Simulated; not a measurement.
```yaml
crystal:
  periodic: [false, false, false]
  atoms:
    - {symbol: C, position_ang: [0.530215, -0.914245, 1.765935]}
    - {symbol: O, position_ang: [0.632518, -0.848824, 0.432280]}
    - {symbol: Sn, position_ang: [-0.110402, 0.405488, -0.626614]}
    - {symbol: N, position_ang: [-0.240984, -0.010311, -2.555333]}
    - {symbol: F, position_ang: [0.934633, 2.123443, -0.354029]}
    - {symbol: F, position_ang: [-1.849322, 1.090088, 0.124649]}
    - {symbol: H, position_ang: [1.052667, -0.250212, 2.253145]}
    - {symbol: H, position_ang: [0.973143, -2.015635, 2.224578]}
    - {symbol: H, position_ang: [-0.401628, -0.850461, 2.233650]}
    - {symbol: H, position_ang: [-0.819961, -0.528677, -2.751027]}
    - {symbol: H, position_ang: [-0.240393, 1.144625, -3.020484]}
basis:
  gaussian: {orbitals: def2-TZVPP}
hamiltonian: {xc: {name: HF}}
scf: {lower_state_search: off}
relax: {f_tol: 0.001, max_steps: 2}
```

```sh
$ dft run in.yaml --threads 2 --pin off --events-out ev --progress --plain --max-ram 32768MiB --backend cuda --devices 0, --max-vram 18GiB
```

Shortened log:

```
Functional definition: HF
1814 factors; their error is unknown
mean field evaluation 1: about -15841.4393 eV, gradient 6.0e1 eV
mean field evaluation 2: about -15845.3549 eV, gradient 4.1e1 eV
mean field evaluation 4: about -15847.7983 eV, gradient 1.1e0 eV
mean field evaluation 8: about -15847.8033 eV, gradient 5.2e-2 eV
mean field -15848.22863751 eV, -582.4116601132 hartree, gradient 2.5e-6 eV, S^2 0.000000; 0 other end points of the search recorded, 0 dependent functions left out
reference -15848.22863751 eV, -582.4116601132 hartree; 33, 33 occupied and 242, 242 virtual orbitals, 1814 factors
relax step   1: F+E_penalty+E_count = -15848.22863751 eV  Δ(F+E_penalty+E_count) = +0.000e0 eV  max|allowed force component| = 1.782e1 eV/Å  Δτ_max = 0.0000 Å  (25 SCF iters, accepted)
1814 factors; their error is unknown
mean field -15852.24764383 eV, -582.5593558713 hartree, gradient 1.6e-6 eV, S^2 0.000000; 0 other end points of the search recorded, 0 dependent functions left out
reference -15852.24764383 eV, -582.5593558713 hartree; 33, 33 occupied and 242, 242 virtual orbitals, 1814 factors
relax step   2: F+E_penalty+E_count = -15852.24764383 eV  Δ(F+E_penalty+E_count) = -4.019e0 eV  max|allowed force component| = 2.326e0 eV/Å  Δτ_max = 0.1939 Å  (33 SCF iters, accepted)
Error: geometry relaxation did not converge after 2 steps: max|allowed force component| = 2.33e0 eV/Å (threshold 1.0e-3). Raise `relax.max_steps` over both its present limit and 2, loosen `relax.f_tol`, or start from a geometry closer to equilibrium. Where this run's directory can be resumed (`checkpoint.write`), a resume goes on for up to `relax.max_steps` more
```

In this input the relaxation is allowed too few steps for its threshold. The calculation stopped without meeting its thresholds.

The run that failed lasted 10 s of wall time on one NVIDIA H100 GPU, with 2 threads (processor not recorded). The GPU was shared with other jobs. The program was a development build.
